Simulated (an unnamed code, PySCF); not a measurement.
Reaction 4 R1 + R2 → 4 P1 + P2, each structure at its B3LYP-D3(BJ)/def2-SVP stationary point, reached from a drawn start (curvature not checked).
P1: CH4 (SMILES C), charge 0, multiplicity 1.
R1: H2 (SMILES [H][H]), charge 0, multiplicity 1.
P2, SiH4 (SMILES [SiH4]) (charge 0, multiplicity 1):
```tsv
atom	x (Å)	y (Å)	z (Å)
Si	0.0000	0.0000	0.0000
H	0.8605	0.8605	0.8605
H	-0.8605	-0.8605	0.8605
H	-0.8605	0.8605	-0.8605
H	0.8605	-0.8605	-0.8605
```
R2, C4H12Si (SMILES C[Si](C)(C)C) (charge 0, multiplicity 1):
```xyz
17

Si     0.000     0.000     0.000
C     -0.620    -0.743     1.623
C      0.224     1.865     0.206
C     -1.259    -0.336    -1.368
C      1.655    -0.786    -0.460
H     -1.587    -0.303     1.918
H     -0.761    -1.833     1.533
H      0.095    -0.563     2.442
H      0.586     2.328    -0.727
H     -0.728     2.353     0.476
H      0.955     2.093     1.000
H     -2.237     0.112    -1.128
H     -1.411    -1.418    -1.512
H     -0.924     0.087    -2.330
H      1.557    -1.877    -0.588
H      2.412    -0.606     0.321
H      2.044    -0.371    -1.405
```

P less R. No zero-point or thermal terms.

Frozen-core correlation throughout. CBS: X⁻³ extrapolation of the correlation energy, Hartree–Fock from the larger set.

The values were computed with the unnamed code; PySCF for M06-2X. All values are computed, each at the level named.

Task: Give the reaction energy at the level MP2/cc-pV(Q+d)Z.

Result: -20.9 kcal/mol

Task: Estimate the reaction energy that MP2/CBS(cc-pV(T+d)Z, cc-pV(Q+d)Z) + ΔCCSD(T)/cc-pV(T+d)Z returns for this input.

Result: -24.5 kcal/mol

Task: What is the computed reaction energy (M06-2X/def2-TZVPP)?

Result: -22.6 kcal/mol
